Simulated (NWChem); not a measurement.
|  | SMILES | formula | geometry optimised at |
|---|---|---|---|
| A | [CH3][SnH2][OH] | CH6OSn | PBE0/def2-SVP |
| B | [NH2][Mg][F] | MgNH2F | B3LYP/6-31G* (spherical d) |
| C | [OH][Ga]([F])[Br] | GaHOBrF | PBE0/def2-SVP |
| D | [Cl][Hf]([F])=[NH] | HfNHClF | PBE0/def2-SVP |

**Question.** Rank by dipole moment, lowest first, as NWChem gives it at PW91/def2-SVP; def2 core potentials past Kr. Flexible species stand in one conformer each, which need not be the lowest.

**Answer.** C (1.12 D), A (2.05 D), B (2.31 D), D (3.43 D)
